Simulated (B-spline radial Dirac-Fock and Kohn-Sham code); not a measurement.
Auger decay of the 3p3/2 hole in Rf

System: atomic rutherfordium, [Rn] 5f14 6d2 7s2 (predicted ground configuration).

Method: independent-particle radiative and Coulomb Auger rates from relativistic LDA hole-state orbitals, with Dirac-Fock energies. Computed with an atomic code on a B-spline grid. Kinetic energies are configuration averages from the vacuum level; the two-hole energies are estimated from single-hole states.

| transition | kinetic energy (eV) | width (meV) | share (%) |
| --- | --- | --- | --- |
| M3-M5N6 | 244.1 | 3170 | 24.7 |
| M3-M5N7 | 270.0 | 3820 | 29.8 |
| M3-M4O3 | 346.4 | 157 | 1.2 |
| M3-M5O1 | 438.0 | 373 | 2.9 |
| M3-M5O2 | 531.4 | 421 | 3.3 |
| M3-M5O3 | 659.2 | 352 | 2.7 |
| M3-M5O5 | 816.5 | 189 | 1.5 |
| M3-M5O6 | 975.4 | 245 | 1.9 |
| M3-M5O7 | 978.9 | 274 | 2.1 |
| M3-N2N3 | 2355.8 | 128 | 1.0 |
| M3-N3N3 | 2830.7 | 150 | 1.2 |
| M3-N3N4 | 3167.5 | 230 | 1.8 |
| M3-N3N5 | 3253.4 | 291 | 2.3 |
| M3-N3N6 | 3692.9 | 232 | 1.8 |
| M3-N3N7 | 3716.9 | 262 | 2.0 |
| M3-N6N7 | 4577.2 | 283 | 2.2 |

Coster-Kronig rates are the weakest part of this model and often come out 1.5 to 2.5 times too large. The listed channels hold 83 % of the non-radiative rate. Summed by principal shells, of 12.8 eV in all: MMN 54.5 %, MMO 18.5 %, MNN 18.3 %, MNO 5.7 %, MMP 1.9 %, MOO 0.5 %.
